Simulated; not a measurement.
Two isomers of C2H6B2O2: A = `BC1BOCO1`, B = `BB1OCC1O`.

Computed with an electronic-structure code on PBE0-D4/def2-TZVP structures; ΔE is electronic, products minus reactants. CCSD(T)/CBS adds triple-zeta CCSD(T) − MP2 to the extrapolated MP2 energy (def2 sets, frozen cores). DFT in def2-TZVPP. One conformer a species, not always the lowest.

A:

```xyz
12

B    -1.374   -1.391    0.297
C    -0.044   -0.640    0.177
B    -0.010    0.741    0.961
O     0.582    1.638    0.148
C     1.018    0.981   -1.040
O     0.335   -0.226   -1.139
H    -1.652   -1.868    1.358
H    -2.133   -1.470   -0.622
H     0.758   -1.236    0.665
H    -0.372    1.033    2.055
H     2.105    0.836   -0.952
H     0.786    1.602   -1.907
```

B:

Z-matrix (Å, degrees):
```
C
C 1 1.542
B 1 2.038 2 51.1
O 1 1.450 2 93.0 3 -5.8
H 1 1.094 2 117.9 3 -121.4
H 1 1.092 2 113.1 3 107.9
O 2 1.402 1 118.7 3 -117.7
H 2 1.098 1 111.1 3 110.0
B 3 1.670 2 135.8 1 -174.3
H 7 0.960 2 109.1 1 -82.6
H 9 1.198 3 121.8 2 88.8
H 9 1.199 3 121.8 2 -86.8
```

Q: Which isomer does CCSD(T)/CBS put lower? Give the gap. (Estimate.)

A: the program gave: A, by 111.2 kJ/mol.

Q: Give E(B) − E(A) in kJ/mol with B2PLYP, HF/def2-TZVPP, PBE0-D4, MP2/def2-TZVPP, PBE-D4, ωB97M-V, CCSD/def2-TZVPP. (Estimate.)

A: Computed: B2PLYP 115.7, HF/def2-TZVPP 120.3, PBE0-D4 112.0, MP2/def2-TZVPP 116.3, PBE-D4 108.9, ωB97M-V 116.7, CCSD/def2-TZVPP 111.7. None reverses the order clearly.

Largest T1 diagnostic: 0.014.

From PBE to PBE0 (25 % exact exchange), in def2-TZVPP and without D4, E(B) − E(A) moves by +3.4 kJ/mol. In def2-TZVPP, CCSD(T) changes the Hartree–Fock value by −7.3 kJ/mol (the triples alone add +1.2 kJ/mol) and MP2 changes it by −3.9 kJ/mol.

Wall times of runs on species here (12 atoms): PBE-D4/def2-TZVPP single point (2 runs), 2.9 to 3 s each; PBE0-D4/def2-TZVPP single point (2 runs), 3 to 3.1 s each; wB97M-V/def2-TZVPP single point (2 runs), 12 to 13 s each; PBE0-D4/def2-TZVP relaxation (2 runs), 39 to 40 s each; CCSD(T)/def2-TZVPP single point (2 runs), 3.8 to 4.2 min each. They ran on 4 threads of Arm Neoverse V1. The hosts were shared, so the times are rough. The program was a development build.
